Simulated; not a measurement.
The numbers below are computed, except where a source is named.
Pr44+, 15 electrons, occupied as [He] 2s2 2p5 3s2 3p3 4p1 (not the ground configuration).

Code: a radial shooting solver on a logarithmic mesh with Libxc functionals. Model: Dirac Kohn-Sham, RPBE, spin-unpolarised, spherical densities, point nucleus; open shells fill j = l - 1/2 first.

Energy parts (hartree):
| part | energy |
|---|---|
| total | -7202.4561 |
| kinetic | 7889.1344 |
| electron-nucleus | -15808.4087 |
| Hartree | 832.0173 |
| exchange-correlation | -115.1991 |

Orbitals (lengths in bohr, moments of r in powers of bohr; r(max) is where P^2 peaks; r(90%) holds 90 % of the orbital's charge):
orbital  occ.  eigenvalue (hartree)  r(90%)   r(max)      <r^2>      <r>  small-component weight
1s1/2       2             -1649.441  0.0434  0.01540  0.0007881  0.02407                4.79e-02
2s1/2       2             -352.8551   0.156  0.08654    0.01199   0.1007                1.08e-02
2p1/2       2             -341.3646   0.138  0.06574   0.008721  0.08428                1.08e-02
2p3/2       3             -322.8980   0.146  0.07093   0.009874  0.09027                1.01e-02
3s1/2       2             -138.8029   0.355   0.2321    0.06800   0.2442                4.14e-03
3p1/2       2             -134.5418   0.343   0.2172    0.06162   0.2307                4.09e-03
3p3/2       1             -129.8093   0.355   0.2264    0.06635   0.2397                3.93e-03
3d3/2       0             -123.8574   0.315   0.1750    0.04921   0.2065                3.79e-03
3d5/2       0             -122.6900   0.318   0.1776    0.05048   0.2094                3.75e-03
4s1/2       0             -72.92403   0.646   0.4624     0.2366   0.4584                2.10e-03
4p1/2       1             -71.07955   0.639   0.4522     0.2283   0.4485                2.07e-03
4p3/2       0             -69.26481   0.655   0.4657     0.2408   0.4608                2.01e-03
4f5/2       0             -64.29153   0.555   0.3362     0.1622   0.3811                1.86e-03
4f7/2       0             -64.10993   0.557   0.3378     0.1636   0.3828                1.85e-03
5p1/2       0             -44.01565    1.02   0.7727     0.6035   0.7320                1.27e-03
5p3/2       0             -43.12151    1.04   0.7901     0.6287   0.7473                1.24e-03

The highest occupied level is 4p1/2 at -1934.2 eV. The configuration is held as typed, so some empty levels lie below it. Summed over all electrons, <r^2> = 0.6265 bohr^2, which gives a Langevin (diamagnetic) susceptibility term of -0.496 x 10^-6 cm^3/mol.

The run behind this took 0.12 s of wall time on one thread (processor not recorded).
